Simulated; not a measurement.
Sb2+, 49 electrons, occupied as [Kr] 4d10 5s2 5p1. Calculated with a radial shooting solver on a logarithmic mesh with Libxc functionals: Dirac Kohn-Sham, PBEsol, spin-unpolarised, spherical densities, finite nucleus; open shells are shared between the two j in proportion to 2j + 1; Fermi nuclear charge, rms radius 4.6802 fm.

Spin-orbit splittings of the eigenvalues, e(l+1/2) - e(l-1/2), with zeta = 2 splitting/(2l+1) and mean radii in bohr:

2p: occ. 6; splitting (eV) 251.6; zeta (eV) 167.7; <r> j=l-1/2 0.1033; <r> j=l+1/2 0.1088
3p: occ. 6; splitting (eV) 46.43; zeta (eV) 30.95; <r> j=l-1/2 0.3210; <r> j=l+1/2 0.3323
3d: occ. 10; splitting (eV) 9.653; zeta (eV) 3.861; <r> j=l-1/2 0.3034; <r> j=l+1/2 0.3070
4p: occ. 6; splitting (eV) 8.622; zeta (eV) 5.748; <r> j=l-1/2 0.8322; <r> j=l+1/2 0.8615
4d: occ. 10; splitting (eV) 1.253; zeta (eV) 0.5014; <r> j=l-1/2 1.018; <r> j=l+1/2 1.031
5p: occ. 1; splitting (eV) 0.8905; zeta (eV) 0.5937; <r> j=l-1/2 2.430; <r> j=l+1/2 2.512

Cost: the calculation behind this needed 0.17 s of wall time on one thread (processor not recorded).
